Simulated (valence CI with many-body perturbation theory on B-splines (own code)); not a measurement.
Values are calculated unless marked as measured or tabulated.
Sensitivity of CI+MBPT for Ts45+

Method: configuration interaction combined with many-body perturbation theory (CI+MBPT): four valence electrons over a frozen Dirac-Fock core [Xe] 4f14, a basis of 6 s, 6 p, 5 d, 5 f, 1 g functions for each j, with the one-electron correlation potential Σ1, the two-electron term Σ2, the three-electron term Σ3, Breit, model QED; selected CI, second order for the rest, scaled by the run's own slope (own B-spline code, finite nucleus).

No measured spectrum was set against this ion. As an estimate, large intervals hold to a few tenths of a per cent, small ones and those within an open d or f shell to about a per cent. The list stops below the first excitations out of the core. Only levels of the ground parity were solved; by the run's estimate the other parity begins above the list, which can be wrong where configurations are misplaced. The start configuration was taken from a lighter ion of the sequence.

The reference run has the lowest level (5d3/2^4) J=0 and an ionisation energy of 1816.02 eV. Its largest variational space holds 8056 state functions.

Levels are named by their leading jj configuration (3d3/2^4 stands for four electrons in 3d with j = 3/2), which in mixed levels can hold well under half, so a name can repeat and another be missing. Letters in brackets count levels of one name in rising energy.

Changed runs:
A. size limit of the variational space 10000 → 1500; core polarisation of operators on → off; second order for the rest on → off
B. Breit term on → off; QED terms on → off; shift of the energy in Σ1 (hartree) 0 → 26.678
C. size limit of the variational space 10000 → 1500; second order for the rest on → off
D. scale of Σ1 1 → -1 (bad on purpose)

Excitation energies of the reference run in cm⁻¹, and shifts in cm⁻¹:

```csv
Level,Reference,A,B,C,D
(5d3/2^3 5d5/2) J=1,396981,+122,+6516,+122,-5463
(5d3/2^3 5d5/2) J=4,434472,+422,+7191,+422,-5479
(5d3/2^3 5d5/2) J=2,443273,+467,+6830,+467,-5513
(5d3/2^3 5d5/2) J=3,451373,+419,+6877,+419,-5506
(5d3/2^2 5d5/2^2) J=2 [a],817599,+263,+13019,+263,-10880
(5d3/2^2 5d5/2^2) J=0 [a],820032,+1.4,+12890,+1.4,-10908
(5d3/2^2 5d5/2^2) J=4 [a],831169,+312,+13577,+312,-10934
(5d3/2^2 5d5/2^2) J=3 [a],834235,+329,+13316,+329,-10939
(5d3/2^2 5d5/2^2) J=5,847175,+268,+13897,+268,-10931
(5d3/2^2 5d5/2^2) J=6,858553,+149,+14347,+149,-10945
(5d3/2^2 5d5/2^2) J=1,859937,+262,+13160,+262,-10950
(5d3/2^2 5d5/2^2) J=3 [b],866889,+448,+13439,+448,-10918
Ionisation energy (eV),1816.02,+0.0004,+2.10,+0.0004,-5.62
```

Run times: 5 timed runs behind this needed 51 to 63 s of wall time each (median 61 s), on one thread of Arm Neoverse V1. The hosts were shared, so the times are rough.
